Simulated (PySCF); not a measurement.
A PySCF script (with the pyscf-properties extension) for the NMR shieldings of SMILES CC#CB1CCC[C@@H](C)C1, C$_{9}$H$_{15}$B, on a GFN2-xTB geometry:

```python
import basis_set_exchange as bse
import numpy as np
from pyscf import gto, dft
from pyscf.prop import nmr

atoms = """
C     4.776981    0.571884    0.045578
C     3.361299    0.289823   -0.019868
C     2.176831    0.054879   -0.074613
B     0.702256   -0.217552   -0.141162
C     0.138668   -1.424174   -0.994416
C    -1.333616   -1.263711   -1.387624
C    -2.174546   -0.755079   -0.219504
C    -1.744229    0.649899    0.205680
C    -2.697989    1.222849    1.252338
C    -0.304808    0.630048    0.734590
H     5.155841    0.322580    1.037187
H     4.952751    1.632267   -0.137499
H     5.319128   -0.012993   -0.697777
H     0.735184   -1.631047   -1.886229
H     0.234896   -2.317400   -0.365498
H    -1.734953   -2.217294   -1.741703
H    -1.408540   -0.551282   -2.213329
H    -2.073491   -1.437008    0.628375
H    -3.227866   -0.739669   -0.510660
H    -1.778446    1.297737   -0.678470
H    -2.719475    0.588549    2.136975
H    -2.378660    2.218876    1.552865
H    -3.710341    1.293302    0.858532
H     0.036370    1.655083    0.898167
H    -0.314179    0.163579    1.727201
"""
names = dict.fromkeys(["C", "B", "H"], "pcSseg-1")
basis = {el: gto.basis.parse(bse.get_basis(n, elements=[el], fmt="nwchem")) for el, n in names.items()}
mol = gto.M(atom=atoms, basis=basis, charge=0, verbose=0)
mf = dft.RKS(mol, xc="PBE0")
mf.grids.level = 2
mf.grids.alignment = dft.numint.BLKSIZE   # the property module wants whole blocks of grid points
mf.conv_tol = 1e-9
mf.kernel()

calc = nmr.RKS(mf)   # GIAO
C = mf.mo_coeff
Co = C[:, mf.mo_occ > 0]
resp = mf.gen_response(singlet=True, hermi=2)
def vind(x):   # induced exchange potential for any number of trial vectors
    d = np.einsum("pi,xij,qj->xpq", C, 2 * x.reshape(-1, C.shape[1], Co.shape[1]), Co, optimize=True)
    return np.einsum("xpq,pi,qj->xij", resp(d - d.transpose(0, 2, 1)), C, Co, optimize=True).ravel()
mo1, _ = nmr.rhf.solve_mo1(calc, with_cphf=vind)
sigma = calc.kernel(mo1)
for i, s in enumerate(sigma):   # ppm
    print("%2d %-2s %9.2f" % (i, mol.atom_pure_symbol(i), np.trace(s) / 3))
```

Question: Give the expected output.

Answer: 
```
 0 C     179.41
 1 C      48.02
 2 C      89.34
 3 B      28.41
 4 C     156.83
 5 C     158.02
 6 C     147.27
 7 C     151.25
 8 C     158.50
 9 C     146.78
10 H      29.41
11 H      29.37
12 H      29.38
13 H      29.92
14 H      30.88
15 H      29.68
16 H      30.33
17 H      30.76
18 H      29.99
19 H      30.40
20 H      30.97
21 H      30.56
22 H      30.48
23 H      29.88
24 H      31.29
```

These numbers come from an equivalent density-fitted implementation of the same equations, which agrees with the script to about 0.01 ppm for H and up to a few tenths of a ppm for heavy atoms, so last digits may differ.

Size and cost of the density-fitted run: 245 basis functions, 53 s wall time on 1 thread of an Arm Neoverse V1, shared host; peak memory 1.1 GiB.
